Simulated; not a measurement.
Two structures of C2H8BFO, singlet, reached by relaxing down either side of one saddle point (PBE0-D4/def2-TZVP). Energies are electronic, without zero-point energy. Program: an electronic-structure code. Basis: def2-TZVPP and def2-QZVPP. Cores are frozen in the correlated methods. Extrapolation: Hartree–Fock as exp(−7.88 √X), correlation as X^−2.97. First:

B1  (-0.041, 0.102, -0.208)
O2  (1.005, 0.699, 0.459)
C3  (-0.769, -1.063, 0.536)
C4  (-0.445, 0.604, -1.638)
H5  (1.576, 0.228, 1.955)
F6  (1.873, -0.071, 2.796)
H7  (1.414, 1.429, -0.014)
H8  (-1.025, -1.882, -0.141)
H9  (-1.723, -0.688, 0.925)
H10  (-0.205, -1.459, 1.382)
H11  (-0.121, -0.138, -2.378)
H12  (-0.008, 1.564, -1.928)
H13  (-1.530, 0.674, -1.746)
(Å)

Second:

```tsv
atom	x (Å)	y (Å)	z (Å)
B1	-0.1551	0.2400	0.2910
O2	1.6822	-0.0855	0.0451
C3	-0.6689	-1.2193	0.6293
C4	-0.5136	0.9468	-1.0800
H5	1.9913	-0.4121	0.8983
F6	-0.0459	1.0873	1.3747
H7	2.0756	0.7885	-0.0623
H8	-0.5010	-1.9275	-0.1856
H9	-1.7496	-1.1828	0.8046
H10	-0.2235	-1.6293	1.5423
H11	-0.3406	0.3040	-1.9465
H12	0.0279	1.8869	-1.2320
H13	-1.5786	1.2030	-1.0789
```

(1) Which bonds change from the first to the second?

(2) Give the saddle point's structure and its height above each. (An estimate is asked for; the value comes from the calculation.)

No T1 diagnostic of these runs exceeds 0.012.

Results:

(1) C₂H₇BO ([CH3][B]([CH3])[OH]) + HF → C₂H₆BF ([CH3][B]([CH3])[F]) + H₂O; bonds formed: B1–F6, O2–H5; bonds broken: B1–O2, H5–F6.

(2) Computed: 23.27 kcal/mol above the first and 20.93 kcal/mol above the second (CCSD(T) at an estimated basis limit (MP2 extrapolated from triple and quadruple zeta, plus CCSD(T) − MP2 in triple zeta)).
```xyz
13
angstrom
B 0.0954 -0.0040 0.1130
O 1.6125 -0.1559 0.1996
C -0.6752 -1.2911 0.5728
C -0.4112 0.9318 -1.0474
H 1.2920 0.5719 1.1530
F 0.3015 0.9699 1.5157
H 2.0561 0.3628 -0.4790
H -0.7012 -2.0212 -0.2433
H -1.7122 -1.0647 0.8331
H -0.2057 -1.7767 1.4319
H -0.3767 0.4008 -2.0050
H 0.1761 1.8497 -1.1540
H -1.4513 1.2267 -0.8905
```

Steps of this kind, hydrogen fluoride cutting a network bond, underlie vapour etching and the fluorination step of atomic layer etching.

Labels in which every atom is bracketed show which atoms are joined, not bond orders.

For scale, one of the runs: CCSD(T)/def2-TZVPP, 267 basis functions, launched by `dft run in.yaml --threads 8 --pin off --events-out ev --progress --plain --max-ram 19148MiB`. The run took 2.1 min on 8 CPU threads of an Arm Neoverse V1 (shared host), with 7.4 GiB of host memory at its peak.
